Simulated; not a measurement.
The numbers below are computed, except where a source is named.
Am89+, 6 electrons, occupied as [He] 2s2 2p2 (the NIST ground configuration). Code: a radial shooting solver on a logarithmic mesh with Libxc functionals. Model: Dirac Kohn-Sham, LB94 model potential, spin-unpolarised, spherical densities, finite nucleus; open shells fill j = l - 1/2 first; Fermi nuclear charge, rms radius 5.9048 fm.

Normalised radial functions P(r) = r R(r) (large component), r in bohr:

```
   r/bohr * 1s1/2, o 2p1/2 (the largest magnitude, 7.14, reaches the edge; | marks zero, & curves that meet)
 0.001475 |  o                          *
 0.001773 |  o                             *
 0.002131 |   o                                *
 0.002582 |   o                                    *
 0.003104 |    o                                      *
 0.003731 |     o                                        *
 0.004485 |       o                                         *
  0.00539 |        o                                           *
 0.006531 |          o                                           *
 0.007851 |             o                                        *
 0.009437 |               o                                     *
  0.01134 |                  o                                *
  0.01374 |                      o                       *
  0.01652 |                         o               *
  0.01986 |                             o    *
  0.02387 |                          *    o
  0.02892 |                  *              o
  0.03477 |            *                    o
  0.04179 |       *                        o
  0.05023 |   *                        o
  0.06086 | *                     o
  0.07316 |*                o
  0.08794 *           o
   0.1057 *      o
   0.1281 *  o
    0.154 *o
   0.1851 &
```

1s1/2: eigenvalue -137175 eV, 0 radial nodes, <r> = 0.0130 bohr, 90 % of the charge inside 0.0241 bohr. 2p1/2: eigenvalue -33765 eV, 0 radial nodes, <r> = 0.0419 bohr, 90 % of the charge inside 0.0709 bohr.

Time and hardware: the run behind this took 0.02 s of wall time on one thread (processor not recorded).
